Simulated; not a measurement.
Values are calculated unless marked as measured or tabulated.
Species: No24+. Configuration: [Xe] 4f14 5d10.

Code: a radial shooting solver on a logarithmic mesh with Libxc functionals. Model: scalar-relativistic Kohn-Sham, BLYP, spin-polarised, spherical densities, finite nucleus; Fermi nuclear charge, rms radius 5.9 fm (estimated from 0.836 A^(1/3) + 0.57 fm).

Energy parts (Ry):
| part | energy |
|---|---|
| total | -72681.4045 |
| kinetic | 89912.3456 |
| electron-nucleus | -184551.1444 |
| Hartree | 23053.8740 |
| exchange-correlation | -1096.4797 |

Orbitals (lengths in bohr, moments of r in powers of bohr; r(max) is where P^2 peaks):
orbital	occ.	eigenvalue (Ry)	r(max)	<r^2>
1s	2	-11065.36	0.006633	0.0001927
2s	2	-2191.638	0.04084	0.002838
2p	6	-1753.847	0.03612	0.002706
3s	2	-603.6758	0.1166	0.01823
3p	6	-484.8821	0.1221	0.02050
3d	10	-397.9059	0.1004	0.01725
4s	2	-194.0492	0.2581	0.08203
4p	6	-155.2724	0.2810	0.09869
4d	10	-122.0577	0.2831	0.1061
4f	14	-89.08284	0.2406	0.09829
5s	2	-76.52708	0.5179	0.3165
5p	6	-63.35775	0.5768	0.3951
5d	10	-50.99501	0.6282	0.4807
6s	0	-39.63025	0.9566	1.012
6p	0	-34.44340	1.069	1.254

The highest occupied level is 5d at -693.82 eV. The electron density at the nucleus is 1.637e+07 e/bohr^3 (large components only). The density falls to 0.001 e/bohr^3 at r = 1.59 bohr. For comparison, the ionisation energy in NIST's Atomic Spectra Database is 701 eV (theoretical). In exact Kohn-Sham theory the highest level is minus the ionisation energy, but local and semilocal functionals leave it too shallow, through self-interaction and a potential that decays too fast; potentials with the right tail come closer. Summed over all electrons, <r^2> = 11.36 bohr^2, which gives a Langevin (diamagnetic) susceptibility term of -9 x 10^-6 cm^3/mol.

Beside tabulated values, note that scalar-relativistic runs lack spin-orbit coupling.

Time and hardware: the run behind this took 0.38 s (wall time) on one thread (processor not recorded).
